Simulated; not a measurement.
Here is a job for the program.
Input:
```yaml
crystal:
  periodic: [false, false, false]
  atoms:
    - {symbol: N, position_ang: [0.91593820, -1.01982025, 0.87564826]}
    - {symbol: C, position_ang: [0.03254071, -0.30981541, 0.26927437]}
    - {symbol: N, position_ang: [-1.30698194, -0.64004469, 0.52338340]}
    - {symbol: S, position_ang: [0.25125975, 1.00873979, -0.79375255]}
    - {symbol: H, position_ang: [1.85824927, -0.67763911, 0.69333554]}
    - {symbol: H, position_ang: [-1.41986191, -1.59427313, 0.84109213]}
    - {symbol: H, position_ang: [-1.91648140, -0.38997733, -0.24325456]}
basis:
  gaussian:
    orbitals: 3-21G.json
hamiltonian:
  xc: {name: PBE0-DH}
total_charge: -1
```
The basis file holds 3-21G in the JSON format of the Basis Set Exchange.

Task: Predict the total energy from PBE0-DH/3-21G run with an electronic-structure code.

Result: -544.4434 Eh

Task: What is the computed MP2 correlation energy (PBE0-DH/3-21G, frozen core), before the double hybrid scales it down for its total energy?

Result: -0.4493 Eh

Task: What is the computed number of basis functions (PBE0-DH/3-21G)?

Result: 46

A gas-phase anion may not be bound at this level; its values then depend on the basis.
